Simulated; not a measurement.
Results of a calculation; reference values are marked as such.
Species: Es50+. Configuration: [Kr] 4d10 4f3 (the NIST ground configuration). Code: a radial shooting solver on a logarithmic mesh with Libxc functionals. Model: Dirac Kohn-Sham, relativistic LDA (MacDonald-Vosko exchange, VWN5 correlation), spin-unpolarised, spherical densities, finite nucleus; open shells fill j = l - 1/2 first; Fermi nuclear charge, rms radius 5.85 fm (estimated from 0.836 A^(1/3) + 0.57 fm). Some entries of the table are withheld. Estimate them.

orbital,occ.,eigenvalue (Ry),r(max) (bohr),<r^2> (bohr^2)
1s1/2,2,(1),0.007115,0.0002138
2s1/2,2,-2117.017,0.04349,0.003106
2p1/2,2,-2055.571,0.03032,0.002100
2p3/2,4,-1654.568,0.04016,0.003252
3s1/2,2,-673.6140,0.1229,0.01992
3p1/2,2,-645.3259,0.1131,0.01770
3p3/2,4,-549.7633,0.1322,0.02348
3d3/2,4,-505.7308,0.1009,0.01740
3d5/2,6,-487.0380,0.1059,0.01890
4s1/2,2,-289.6097,(2),0.08334
4p1/2,2,-276.6414,0.2598,0.08115
4p3/2,4,-246.9744,0.2922,0.1008
4d3/2,4,-226.8925,0.2758,0.09411
4d5/2,6,-221.1781,0.2843,0.09947
4f5/2,3,-196.5539,0.2294,0.08107
4f7/2,0,-194.7839,0.2328,0.08319
5s1/2,0,-158.7688,0.4900,0.2582
5p1/2,0,-152.5871,0.4911,0.2606
5p3/2,0,-140.5561,0.5373,0.3069

Answer. 
(1) 1s1/2 eigenvalue (Ry): -10276.90
(2) 4s1/2 r(max) (bohr): 0.2655

Cost: the run behind this took 0.13 s on one thread (processor not recorded).
